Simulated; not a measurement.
Results of a calculation; reference values are marked as such.
Md IV, configuration [Rn] 5f10 6d2 (not the ground configuration).

Code: a radial shooting solver on a logarithmic mesh with Libxc functionals. Model: scalar-relativistic Kohn-Sham, BP86, spin-polarised, spherical densities, point nucleus; open shells are filled with parallel spins first (spin-orbit coupling, left out, can overturn this in heavy ions).

Energy parts (Ry):
total: -71309.0000
kinetic: 88192.5140
electron-nucleus: -184234.5878
Hartree: 25859.1342
exchange-correlation: -1126.0604

Orbitals (lengths in bohr, moments of r in powers of bohr; r(max) is where P^2 peaks):
1s up: occ. 1; eigenvalue (Ry) -10785.96; <r^2> 0.0001975; r(max) 0.006740; <r> 0.01176
1s down: occ. 1; eigenvalue (Ry) -10785.96; <r^2> 0.0001975; r(max) 0.006740; <r> 0.01176
2s up: occ. 1; eigenvalue (Ry) -2095.243; <r^2> 0.002916; r(max) 0.04142; <r> 0.04937
2s down: occ. 1; eigenvalue (Ry) -2095.238; <r^2> 0.002916; r(max) 0.04142; <r> 0.04937
2p up: occ. 3; eigenvalue (Ry) -1671.453; <r^2> 0.002774; r(max) 0.03660; <r> 0.04751
2p down: occ. 3; eigenvalue (Ry) -1671.448; <r^2> 0.002774; r(max) 0.03660; <r> 0.04751
3s up: occ. 1; eigenvalue (Ry) -546.5753; <r^2> 0.01875; r(max) 0.1182; <r> 0.1278
3s down: occ. 1; eigenvalue (Ry) -546.5259; <r^2> 0.01875; r(max) 0.1182; <r> 0.1278
3p up: occ. 3; eigenvalue (Ry) -431.5706; <r^2> 0.02105; r(max) 0.1237; <r> 0.1346
3p down: occ. 3; eigenvalue (Ry) -431.5175; <r^2> 0.02105; r(max) 0.1237; <r> 0.1346
3d up: occ. 5; eigenvalue (Ry) -347.0308; <r^2> 0.01770; r(max) 0.1016; <r> 0.1231
3d down: occ. 5; eigenvalue (Ry) -346.9872; <r^2> 0.01770; r(max) 0.1016; <r> 0.1231
4s up: occ. 1; eigenvalue (Ry) -148.8199; <r^2> 0.08489; r(max) 0.2622; <r> 0.2743
4s down: occ. 1; eigenvalue (Ry) -148.7865; <r^2> 0.08490; r(max) 0.2622; <r> 0.2743
4p up: occ. 3; eigenvalue (Ry) -111.4676; <r^2> 0.1023; r(max) 0.2854; <r> 0.3003
4p down: occ. 3; eigenvalue (Ry) -111.4401; <r^2> 0.1023; r(max) 0.2855; <r> 0.3003
4d up: occ. 5; eigenvalue (Ry) -79.25605; <r^2> 0.1106; r(max) 0.2879; <r> 0.3102
4d down: occ. 5; eigenvalue (Ry) -79.22475; <r^2> 0.1105; r(max) 0.2879; <r> 0.3102
4f up: occ. 7; eigenvalue (Ry) -46.91068; <r^2> 0.1040; r(max) 0.2457; <r> 0.2995
4f down: occ. 7; eigenvalue (Ry) -46.86210; <r^2> 0.1040; r(max) 0.2458; <r> 0.2994
5s up: occ. 1; eigenvalue (Ry) -36.84323; <r^2> 0.3440; r(max) 0.5324; <r> 0.5548
5s down: occ. 1; eigenvalue (Ry) -36.69562; <r^2> 0.3432; r(max) 0.5319; <r> 0.5541
5p up: occ. 3; eigenvalue (Ry) -24.83373; <r^2> 0.4462; r(max) 0.5980; <r> 0.6307
5p down: occ. 3; eigenvalue (Ry) -24.65008; <r^2> 0.4451; r(max) 0.5973; <r> 0.6299
5d up: occ. 5; eigenvalue (Ry) -13.70620; <r^2> 0.5945; r(max) 0.6647; <r> 0.7241
5d down: occ. 5; eigenvalue (Ry) -13.50035; <r^2> 0.5934; r(max) 0.6638; <r> 0.7233
5f up: occ. 7; eigenvalue (Ry) -3.47097; <r^2> 1.140; r(max) 0.7886; <r> 0.9792
5f down: occ. 3; eigenvalue (Ry) -3.25985; <r^2> 1.149; r(max) 0.7876; <r> 0.9823
6s up: occ. 1; eigenvalue (Ry) -7.46075; <r^2> 1.576; r(max) 1.098; <r> 1.189
6s down: occ. 1; eigenvalue (Ry) -7.26745; <r^2> 1.581; r(max) 1.099; <r> 1.191
6p up: occ. 3; eigenvalue (Ry) -4.49634; <r^2> 2.436; r(max) 1.325; <r> 1.475
6p down: occ. 3; eigenvalue (Ry) -4.32004; <r^2> 2.450; r(max) 1.326; <r> 1.478
6d up: occ. 2; eigenvalue (Ry) -2.04956; <r^2> 5.041; r(max) 1.799; <r> 2.109
6d down: occ. 0; eigenvalue (Ry) -1.89856; <r^2> 5.247; r(max) 1.808; <r> 2.147

The highest occupied level is 6d up at -27.886 eV. Spin moment in Bohr magnetons: 6. The density falls to 0.001 e/bohr^3 at r = 3.64 bohr. Summed over all electrons, <r^2> = 52.33 bohr^2, which gives a Langevin (diamagnetic) susceptibility term of -41.4 x 10^-6 cm^3/mol.

Timing: the calculation behind this needed 0.95 s of wall time on one thread (processor not recorded).
